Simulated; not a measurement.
Consider the ligand exchange at the Si–S bond: `C=CCS[SiH3]` + `[CH3][Ge][OH]` → `[CH3][Ge][O][SiH3]` + `C=CCS`.

Program: an electronic-structure code. Geometries: PBE0-D4/def2-TZVP. ΔE: electronic, gas phase. CCSD(T)/CBS adds triple-zeta CCSD(T) − MP2 to the extrapolated MP2 energy (def2 sets, frozen cores). For Ge outer-core shells are correlated without core-valence functions, which leaves a few kJ/mol of doubt a bond. Scalar relativity is left out up to krypton. Each species was taken in one conformer, which may not be the lowest.

`C=CCS[SiH3]`:

Z-matrix (Å, degrees):
```
C
C 1 1.485
S 1 1.834 2 112.5
H 1 1.093 2 111.3 3 -116.2
H 1 1.091 2 111.4 3 122.8
C 2 1.326 1 123.9 3 -117.3
H 2 1.087 1 116.0 3 60.8
Si 3 2.131 1 100.3 2 58.2
H 6 1.086 2 121.4 1 -1.1
H 6 1.083 2 121.4 1 179.0
H 8 1.487 3 110.1 1 47.5
H 8 1.484 3 113.6 1 -74.8
H 8 1.484 3 104.7 1 166.0
```

`[CH3][Ge][OH]`:

Z-matrix (Å, degrees):
```
C
Ge 1 2.003
H 1 1.092 2 112.4
H 1 1.096 2 109.8 3 120.8
H 1 1.096 2 109.8 3 -120.8
O 2 1.791 1 97.5 3 -180.0
H 6 0.962 2 114.7 1 0.0
```

`[CH3][Ge][O][SiH3]`:

Cartesian coordinates in Å:
```
C -0.706 2.113 0.434
Ge -0.573 0.325 1.279
O 0.175 -0.457 -0.158
Si 0.693 -1.976 -0.495
H 0.297 2.449 0.153
H -1.165 2.855 1.091
H -1.290 2.031 -0.488
H 2.138 -1.942 -0.840
H 0.498 -2.881 0.674
H -0.068 -2.516 -1.651
```

`C=CCS`:

```xyz
10

C     1.451    0.779   -0.318
C     0.593   -0.096    0.186
C    -0.756   -0.368   -0.377
S    -2.114    0.085    0.751
H     1.209    1.368   -1.197
H     2.424    0.942    0.131
H     0.864   -0.665    1.072
H    -0.928    0.228   -1.276
H    -0.874   -1.419   -0.650
H    -1.868   -0.855    1.677
```

```tsv
species	HF/def2-QZVPP energy (Eh)
`C=CCS[SiH3]`	-804.81282
`[CH3][Ge][OH]`	-2190.53301
`[CH3][Ge][O][SiH3]`	-2480.69621
`C=CCS`	-514.67472
```

Question: Work out ΔE.

Answer: ΔE = (-2480.69621) + (-514.67472) − (-804.81282) − (-2190.53301) = -0.02510 Eh = -15.8 kcal/mol. CCSD(T)/CBS gives -8.8 kcal/mol.

Question: What do rigid-rotor, harmonic-oscillator terms from PBE0-D4/def2-TZVP frequencies (298.15 K, 1 bar) make of the CCSD(T)/CBS value? (Estimate.)

Answer: Computed: ΔZPE = -1.4 kcal/mol, ΔH = -9.9 kcal/mol, ΔS = 16 J/(mol·K), ΔG = -11.1 kcal/mol.

Largest T1 diagnostic among the species: 0.014.

From PBE to PBE0 (25 % exact exchange), in def2-TZVPP and without D4, ΔE moves by −1.3 kcal/mol. Leaving LDA and LC-ωPBE aside and taking each functional with its dispersion term where it has one, the values, not all of them listed here, spread over 7.0 kcal/mol, from BHLYP-D4 to revPBE-D4.

Wall-clock times of runs on species here (7 to 13 atoms): revPBE-D4/def2-TZVPP single point (4 runs), 1.4 to 3.6 s each on 2 to 4 threads; LC-wPBE/def2-TZVPP single point (3 runs), 2.8 to 5.5 s each on 2 to 4 threads; BHLYP-D4/def2-TZVPP single point (4 runs), 1.8 to 7 s each on 2 to 4 threads; CCSD(T)/def2-QZVPP single point, 9 s on one NVIDIA H100 GPU, with 2 threads; CCSD(T)/def2-TZVPP single point (4 runs), 2.4 s to 3.3 min each on 2 to 4 threads, plus one NVIDIA H100 GPU for 2 of the runs; PBE0-D4/def2-TZVP vibrational analysis (4 runs), 87 s to 7.9 min each on 2 to 4 threads. The processor was Arm Neoverse V2 (where recorded). Some hosts and some GPUs were shared with other jobs. The program was a development build.
